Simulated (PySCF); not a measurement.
## Ionisation energy of Pu⁹²⁺ by level of theory

Pu⁹²⁺ 1s2 (1S) → Pu⁹³⁺ 1s1 (2S), as a difference of total energies. Calculation: PySCF 2.14, in an even-tempered Gaussian basis (16 s from 350 bohr⁻², ratio 2.2; 7 p from 530 bohr⁻², ratio 2.4; 4 d from 1600 bohr⁻², ratio 2.4; 3 f from 2400 bohr⁻², ratio 2.4; 3 g from 3600 bohr⁻², ratio 2.4); scalar relativity by spin-free X2C-1e. Correlated levels: nothing frozen; virtual orbitals above 40 to 60 times the deepest correlated orbital energy dropped. The calculations carry no spin-orbit coupling.

```json
{"method": "UHF", "ionisation energy (eV)": "136744.0", "difference from reference (eV)": "+438.9"}
{"method": "LDA", "ionisation energy (eV)": "136621.7", "difference from reference (eV)": "+316.6"}
{"method": "PBE", "ionisation energy (eV)": "136777.5", "difference from reference (eV)": "+472.4"}
{"method": "PBE0", "ionisation energy (eV)": "136769.3", "difference from reference (eV)": "+464.2"}
{"method": "r2SCAN", "ionisation energy (eV)": "136772.6", "difference from reference (eV)": "+467.5"}
{"method": "BLYP", "ionisation energy (eV)": "136790.3", "difference from reference (eV)": "+485.2"}
{"method": "PBEsol", "ionisation energy (eV)": "136720.0", "difference from reference (eV)": "+414.9"}
{"method": "MP2 (all electrons)", "ionisation energy (eV)": "136746.8", "difference from reference (eV)": "+441.7"}
{"method": "SCS-MP2 (all electrons)", "ionisation energy (eV)": "136747.3", "difference from reference (eV)": "+442.2"}
```

Reference: 136305.1 ± 2.4 eV (theoretical estimate listed by NIST; NIST Atomic Spectra Database, ionization energies).

For this ion Breit and QED terms and the two-electron picture change, all absent here, outweigh the differences among the correlated methods.
